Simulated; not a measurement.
C₂₂H₆₁O₂₀Sn₁₂⁺ (relaxed from a model of [(RSn)12O14(OH)6]2+, R = Et, whose bonding it doesn't keep). Charge 1, multiplicity 1. Geometry PBE-D4/def2-SVP.

```xyz
115

Sn    3.183   -2.062   -2.214
Sn    1.401   -3.203    1.241
Sn    3.396   -0.419    1.482
Sn   -1.796   -2.449    1.258
Sn    1.629    2.343    1.692
Sn    0.599   -0.105   -3.365
Sn    2.330    1.952   -1.507
Sn   -0.923   -2.609   -1.919
Sn    0.294   -0.445    2.822
Sn   -2.172    1.445    1.449
Sn   -0.875    2.869   -1.347
Sn   -2.863    0.089   -1.587
O     1.411   -1.076    1.017
O     2.487    0.092   -2.430
O     0.949   -2.073   -2.634
O    -0.363   -3.342   -0.037
O    -0.135   -2.599    2.581
O     3.050    1.442    0.384
O     2.208    0.679    2.867
O    -2.449   -1.814   -0.659
O    -1.737   -0.542    2.041
O     0.967    2.976   -0.239
O    -0.210    1.602    2.241
O     0.499    1.857   -2.648
O    -1.340   -0.723   -2.862
O    -1.345    1.019   -0.452
O     2.556   -3.469   -0.586
O     4.164   -1.197   -0.394
O     3.170   -2.436    2.324
O    -2.031    3.404    0.439
O    -3.887    0.798    0.213
O    -2.629    2.096   -2.440
C     1.617   -5.289    1.831
C     3.062   -5.751    1.993
C     5.365    0.036    2.300
C     6.259    0.820    1.343
C    -3.363   -3.681    2.095
C    -3.387   -3.580    3.619
C     2.327    4.195    2.564
C     3.088    5.046    1.547
C     0.690   -0.136   -5.526
C     0.007   -1.378   -6.096
C     3.650    3.331   -2.525
C     3.495    3.238   -4.042
C    -1.808   -4.253   -3.013
C    -2.850   -4.996   -2.179
C     0.060   -0.450    4.980
C     0.329    0.913    5.603
C    -3.362    2.138    3.128
C    -4.543    3.012    2.721
C    -0.891    4.839   -2.263
C    -2.268    5.496   -2.259
C    -4.629   -0.504   -2.706
C    -5.625   -1.307   -1.876
H     2.134   -4.235   -1.025
H     4.761   -0.491   -0.715
H     3.960   -3.007    2.392
H    -1.745    4.177    0.961
H    -4.552    0.213    0.621
H    -2.754    2.260   -3.393
H     1.031   -5.375    2.767
H     1.077   -5.858    1.047
H     3.114   -6.839    2.208
H     3.660   -5.565    1.078
H     3.564   -5.238    2.839
H     5.137    0.603    3.225
H     5.816   -0.931    2.601
H     7.213    1.111    1.833
H     6.536    0.221    0.450
H     5.769    1.750    0.989
H    -4.306   -3.348    1.617
H    -3.154   -4.710    1.737
H    -4.165   -4.248    4.044
H    -2.413   -3.868    4.062
H    -3.611   -2.549    3.960
H     1.425    4.707    2.960
H     2.949    3.894    3.431
H     3.427    5.997    2.007
H     3.990    4.524    1.166
H     2.455    5.301    0.672
H     0.219    0.809   -5.865
H     1.767   -0.082   -5.782
H     0.059   -1.384   -7.205
H     0.486   -2.311   -5.736
H    -1.063   -1.423   -5.811
H     3.397    4.334   -2.126
H     4.676    3.085   -2.183
H     4.170    3.956   -4.553
H     3.744    2.225   -4.418
H     2.459    3.465   -4.364
H    -2.235   -3.801   -3.932
H    -0.965   -4.904   -3.324
H    -3.291   -5.835   -2.756
H    -2.407   -5.424   -1.257
H    -3.682   -4.330   -1.871
H    -0.973   -0.819    5.144
H     0.756   -1.234    5.340
H     0.221    0.874    6.708
H     1.358    1.257    5.376
H    -0.371    1.686    5.228
H    -3.671    1.211    3.653
H    -2.642    2.664    3.788
H    -5.124    3.338    3.609
H    -4.215    3.923    2.182
H    -5.237    2.478    2.042
H    -0.136    5.419   -1.695
H    -0.491    4.681   -3.285
H    -2.233    6.498   -2.735
H    -3.016    4.889   -2.807
H    -2.659    5.625   -1.230
H    -5.065    0.436   -3.100
H    -4.229   -1.082   -3.564
H    -6.480   -1.649   -2.497
H    -5.155   -2.206   -1.428
H    -6.053   -0.701   -1.051
```

In the def2 sets Sn takes a core potential; there is no spin–orbit coupling. Single mean-field runs in def2-SVP, def2-mTZVP are fitted with def2-universal-jkfit.

(1) Estimate the orbital energies around the gap (eV) with LDA (SPW92)/def2-SVP, PBE-D4/def2-SVP, r2SCAN-D4/def2-SVP, r2SCAN-D4/def2-mTZVP, PBE0-D4/def2-SVP.

## Answers

(1) 
```
orbital  LDA (SPW92)/def2-SVP  PBE-D4/def2-SVP  r2SCAN-D4/def2-SVP  r2SCAN-D4/def2-mTZVP  PBE0-D4/def2-SVP
 HOMO−5                 -8.42            -8.28               -8.65                 -8.67             -9.69
 HOMO−4                 -8.32            -8.20               -8.51                 -8.52             -9.47
 HOMO−3                 -8.25            -8.12               -8.44                 -8.47             -9.42
 HOMO−2                 -8.11            -7.98               -8.27                 -8.28             -9.23
 HOMO−1                 -8.08            -7.95               -8.24                 -8.26             -9.20
   HOMO                 -7.80            -7.64               -7.90                 -7.93             -8.71
   LUMO                 -4.88            -4.66               -4.54                 -4.65             -3.94
 LUMO+1                 -4.36            -4.12               -3.95                 -4.05             -3.30
 LUMO+2                 -4.29            -4.06               -3.89                 -4.00             -3.25
 LUMO+3                 -3.96            -3.73               -3.52                 -3.66             -2.86
 LUMO+4                 -3.55            -3.29               -3.06                 -3.17             -2.37
 LUMO+5                 -3.50            -3.24               -3.02                 -3.13             -2.34
```

Run times: 5 timed runs behind this (inputs of 115 atoms) took 8.5 to 23 s of wall time each (median 13 s), on one NVIDIA H100 GPU, with 11 threads of AMD EPYC 7R13. Of these: PBE-D4/def2-SVP single point, 11 s; r2SCAN-D4/def2-SVP single point, 13 s; r2SCAN-D4/def2-mTZVP single point, 16 s; PBE0-D4/def2-SVP single point, 23 s. Launch command: `dft run in.yaml --threads 11 --pin off --events-out ev --progress --plain --max-ram 174080MiB --backend cuda --devices 0, --max-vram 75GiB`. This isn't a like-for-like benchmark. The hosts were shared with other jobs. The program was a development build.
